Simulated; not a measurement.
PBE exchange is replaced step by step with exact exchange (0 % is PBE, 25 % PBE0; no dispersion term), basis def2-TZVP. System: the cluster MgZn₂⁺. Charge 1, multiplicity 2. Geometry: PBE/def2-TZVP, each spin state at its own.

The relaxed quartet has other bonds than the doublet, so its gap is one between isomers.

Geometry of the doublet:

```xyz
3

Mg    0.7568   -0.3622    2.6233
Zn   -0.0165    0.0037   -0.0398
Zn   -0.7403    0.3585   -2.5835
```

In the quartet geometry the species has come apart into loosely held pieces. The structure comes from a short search, and lower isomers may exist.

HOMO and LUMO are taken over both spins.

```csv
exact exchange (%),HOMO (eV),LUMO (eV),gap (eV),⟨S²⟩,quartet − doublet (kJ/mol)
0,-8.78,-8.07,0.71,0.758,296.1
10,-8.98,-7.75,1.23,0.765,289.4
15,-9.08,-7.59,1.49,0.770,286.0
25,-9.28,-7.26,2.03,0.780,279.3
35,-9.49,-6.93,2.57,0.793,272.6
50,-9.81,-6.42,3.40,0.818,262.7
```

(1) Fit a straight line to the column «quartet − doublet (kJ/mol)» against the share of exact exchange and predict its value at 5 %.

Answers

(1) With x = exact exchange (%) and y = quartet − doublet (kJ/mol): mean x = 22.5, mean y = 281; Σ(x − x̄)(y − ȳ) = -1095, Σ(x − x̄)² = 1638; slope b = -0.6685, intercept a = ȳ − b·x̄ = 296. The residuals of the fitted rows reach 0.1. At x = 5 the line gives 296 + (-0.6685 × 5) = 292.7; the run gave 292.8, 0.1 more than the line.

Time and hardware: 14 timed runs behind this (inputs of 3 atoms) took 1.8 to 8 s of wall time each (median 2.7 s), on 4 threads of Arm Neoverse V1. Of these: PBE/def2-TZVP single point (2 runs), 1.8 s each; PBE0/def2-TZVP single point (2 runs), 3.7 to 8 s each. This isn't a like-for-like benchmark. The hosts were shared with other jobs. The program was a development build.
